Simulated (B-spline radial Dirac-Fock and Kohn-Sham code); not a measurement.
Level of theory: Dirac-Fock energy differences between relaxed states, corrected for Breit and QED terms; an atomic code on a B-spline grid. Correlation and solid-state effects are left out.

Q: Identify the element and charge state from the binding energies below (tabulated ground configuration; the least bound level is included).

| level | binding energy (eV) |
| --- | --- |
| K | 189178.4 |
| L1 | 48488.1 |
| L2,3 | 41869.5 |

A: Hs¹⁰³⁺: Z = 108 with 5 electrons, [He] 2s2 2p1. The hydrogen-like estimate √(E/Ry) = 117.9 for the K level lies 9.9 above Z (screening lowers it, relativity raises it); the outermost level, at 41869.5 eV, fixes the charge.

Values without a named source are computed, but for edge energies of neutral atoms, which are taken from tables.
